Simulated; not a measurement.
`C[B](C)[ZnH]` + H₂S → `CB(C)S` + `[ZnH2]` at 700 K and 1 bar (cleavage of the B–Zn bond).

Gas-phase electronic energies from the program, PBE0-D4/def2-TZVP geometries. CBS: MP2 limit from def2 TZ/QZ plus the TZ coupled-cluster correction, frozen cores. This one scheme is used for every species. Scalar relativity is left out up to krypton. Each species was taken in one conformer, which may not be the lowest.

| species | CCSD(T)/CBS energy (Eh) | H − E (kJ/mol) | S (J/(mol·K)) |
| --- | --- | --- | --- |
| `C[B](C)[ZnH]` | -1883.46486 | 293.3 | 477.6 |
| H₂S | -398.97279 | 64.8 | 236.9 |
| `CB(C)S` | -502.93918 | 302.3 | 439.2 |
| `[ZnH2]` | -1779.54550 | 57.4 | 237.3 |

H − E and S are ideal-gas, rigid-rotor, harmonic terms from PBE0-D4/def2-TZVP, for one conformer and one mirror image of each species. 1 Eh = 2625.50 kJ/mol, R = 8.31446 J/(mol·K).

Q: By hand: ΔE, ΔH, ΔS and ΔG.

A: ΔE = (-502.93918) + (-1779.54550) − (-1883.46486) − (-398.97279) = -0.04703 Eh = -123.5 kJ/mol. Δ(H − E) = 302.3 + 57.4 − 293.3 − 64.8 = 1.6, so ΔH = -121.9 kJ/mol. ΔS = 439.2 + 237.3 − 477.6 − 236.9 = -38.0 J/(mol·K). ΔG = -121.9 − 700 × (-38.0)/1000 = -95.3 kJ/mol.

Q: By hand: the equilibrium constant, and the temperature at which ΔG would vanish if ΔH and ΔS stayed fixed.

A: log₁₀ K = −ΔG/(RT ln 10) = 7.1. ΔG = 0 at ΔH/ΔS = 3208 K, far beyond where these terms or the molecules hold.

ΔH outweighs TΔS. A doubt of 5 kJ/mol in ΔE shifts log₁₀ K by 0.4 here. Other conformers and mirror images would add mixing entropy, several J/(mol·K) or more a flexible species. Modes under 60 cm⁻¹, often nearly free rotors, make the harmonic entropy too high. These are equilibria of isolated gas molecules and say nothing of rates. Largest T1 diagnostic: 0.016 (customary marks: 0.02 for closed shells, 0.045 for open ones).

Wall-clock times of runs on species here (3 to 11 atoms): PBE0-D4/def2-TZVP relaxation (4 runs), 0.6 to 45 s each; PBE0-D4/def2-TZVP vibrational analysis (4 runs), 2.9 s to 2.7 min each. They ran on 2 to 4 threads of Arm Neoverse V2 (where recorded). Some hosts were shared, and the program was a development build.
